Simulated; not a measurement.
Species: Ac61+. Configuration: [Ar] 3d8 4s2 (not the ground configuration). All-electron calculation, scalar-relativistic Kohn-Sham, PBE, spin-polarised, spherical densities, point nucleus; open shells are filled with parallel spins first (spin-orbit coupling, left out, can overturn this in heavy ions). Program: a radial shooting solver on a logarithmic mesh with Libxc functionals.

Normalised radial functions P(r) = r R(r), r in bohr:

```
   r/bohr * 3d up (the largest magnitude, 2.8, reaches the edge; | marks zero)
 0.002064 *
 0.002624 *
 0.003309 *
 0.004207 *
 0.005305 *
 0.006744 *
 0.008573 |*
  0.01081 |*
  0.01374 | *
  0.01733 |  *
  0.02204 |    *
  0.02779 |        *
  0.03533 |             *
  0.04455 |                     *
  0.05664 |                               *
  0.07142 |                                         *
   0.0908 |                                                  *
   0.1145 |                                                      *
   0.1456 |                                                  *
   0.1836 |                                      *
   0.2334 |                       *
   0.2943 |          *
   0.3741 |  *
   0.4718 |*
   0.5998 *
   0.7564 *
   0.9616 *
```

3d up: eigenvalue -6899.0 eV, 0 radial nodes, <r> = 0.138 bohr, 90 % of the charge inside 0.212 bohr.

Cost: the run behind this needed 0.17 s on one thread (processor not recorded).
